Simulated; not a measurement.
Correlation energies from several functionals, in hartree. Species: As [Ar] 3d10 4s2 4p3; Er35+ [Ar] 3d10 4s2 4p3; Ra+ [Rn] 7s1. Calculated with a radial shooting solver on a logarithmic mesh with Libxc functionals: non-relativistic Kohn-Sham, LDA (Slater exchange, Perdew-Wang correlation), spin-polarised, spherical densities, point nucleus. Every spin shell is full or empty, so the densities are truly spherical. Functionals are evaluated on that one density, not self-consistently.

functional       As    Er35+      Ra+
PW92        -2.9269  -3.9420  -9.1480
VWN5        -2.9410  -3.9564  -9.1842
PZ          -2.9213  -3.9449  -9.1588
Chachiyo    -2.8819  -3.9053  -9.0515
PBE         -1.5570  -1.8562  -5.4042
PBEsol      -1.7842  -2.1433  -6.0448
LYP         -1.5572  -1.8308  -4.7332
P86         -1.7715  -2.2976  -6.0774
PW91        -1.6908  -2.0997  -5.7962
AM05        -2.7017  -3.6659  -8.6322
OP (B88)    -1.4966  -1.7726  -4.6432

Time and hardware: 3 timed runs behind this took 0.23 to 0.47 s of wall time each, on one thread (processor not recorded).
